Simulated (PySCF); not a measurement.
29Si chemical shifts

PySCF 2.14 calculation with geometry: GFN2-xTB and σ from GIAO-PBE0/pcSseg-1; no solvent model, non-relativistic Hamiltonian, one averaged value for each set of equivalent atoms, one computed conformer.

Shieldings were converted by a linear fit to measured shifts: 29Si (scatter 8.9 ppm rms, 25.8 ppm with the 6 outliers that the fit left out vs TMS, solution or neat liquid). Occasional misses reach two or three times the rms, and more in compound classes unlike the fitted ones.

Question: Give the 29Si shifts of `CC(C)(C)[C@H]1C=CC[SiH2]1`, `C=Cc1cc(S[SiH2]N)n[nH]1`, `COCC1=C[SiH2]C1([SiH3])[SiH3]`, `O=C1C=C(C(F)F)C[SiH2]1`.

Answer: 
| compound | environment | δ (ppm) |
| --- | --- | --- |
| CC(C)(C)[C@H]1C=CC[SiH2]1 | silicon bonded to 2 C, 2 H, in a 5-membered ring | -37.7 |
| C=Cc1cc(S[SiH2]N)n[nH]1 | silicon bonded to N, S, 2 H | -29.5 |
| [CH3:1][O:2][CH2:3][C:4]1=[CH:5][SiH2:6][C:7]1([SiH3:8])[SiH3:9] | Si6: silicon bonded to 2 C, 2 H, in a 4-membered ring | -40.1 |
| [CH3:1][O:2][CH2:3][C:4]1=[CH:5][SiH2:6][C:7]1([SiH3:8])[SiH3:9] | Si8/9: silicon bonded to C, 3 H (×2) | -61.6 |
| O=C1C=C(C(F)F)C[SiH2]1 | silicon bonded to 2 C, 2 H, in a 5-membered ring | -67.7 |

Question: Match the shifts -32.4, -45.2, -59.9 ppm to `C#C[C@@](C)(CC)C[SiH2]C`, `FCC1=C[Si@@H](F)C=CO1`, `C=Cc1[nH]nc(S[SiH3])c1N`.

Answer: -32.4: FCC1=C[Si@@H](F)C=CO1 (silicon bonded to 2 C, F, H, in a 6-membered ring); -45.2: C#C[C@@](C)(CC)C[SiH2]C (silicon bonded to 2 C, 2 H); -59.9: C=Cc1[nH]nc(S[SiH3])c1N (silicon bonded to S, 3 H).

Run times: 7 timed runs behind this (PBE0/pcSseg-1 NMR shielding; inputs of 15 to 25 atoms) took 17 s to 2.6 min of wall time each (median 93 s), on one thread of various AMD EPYC, Arm Neoverse and Intel Xeon processors. The hosts were shared with other jobs.
